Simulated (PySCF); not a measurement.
Geometry (Å), X unknown:
| atom | x | y | z |
| --- | --- | --- | --- |
| X1 | 0.07 | 0.06 | -1.36 |
| C2 | 0.41 | -1.10 | 0.87 |
| F3 | 0.93 | -2.31 | 0.90 |
| C4 | 1.15 | 0.10 | 0.91 |
| C5 | 0.21 | 1.16 | 0.85 |
| C6 | -1.09 | 0.60 | 0.76 |
| C7 | -0.97 | -0.81 | 0.76 |
| H8 | 2.23 | 0.19 | 0.97 |
| H9 | 0.44 | 2.23 | 0.85 |
| H10 | -2.02 | 1.16 | 0.68 |
| H11 | -1.77 | -1.54 | 0.69 |
| Cl12 | 2.29 | 0.06 | -2.13 |
| Cl13 | -0.95 | 1.94 | -2.33 |
| Cl14 | -0.97 | -1.79 | -2.36 |

Total charge 0, multiplicity 1, PBE0-D3(BJ)/def2-SVP geometry.

GIAO shieldings of the other atoms, PBE0, x2c-TZVPall-2c with free s on X and pcSseg-1 elsewhere, two-component X2C with screened spin–orbit coupling, gas phase (PySCF).

```
 atoms  spin-free (ppm)  with spin–orbit (ppm)
    F3            301.0                  302.1
    C2             24.8                   25.4
 C4/C7             77.1                   77.6
 C5/C6             71.4                   71.5
H8/H11            24.88                  24.86
H9/H10            25.11                  25.12
```

The difference holds spin–orbit coupling and the nuclei's own spin-dependent field terms, which count from fluorine on.

Q: What is X, and roughly what is its own shielding with spin–orbit coupling?

A: X is zirconium (Zr); σ = 1743 ppm at X1. The compound is Zr(C5H4F)Cl3, C$_{5}$H$_{4}$Cl$_{3}$FZr.

Run times: of two timed runs behind this (inputs of 14 atoms), the shorter took 3.5 min of wall time and the longer 14 min, on one thread of AMD EPYC 7R43. The hosts were shared with other jobs, which can slow a run.
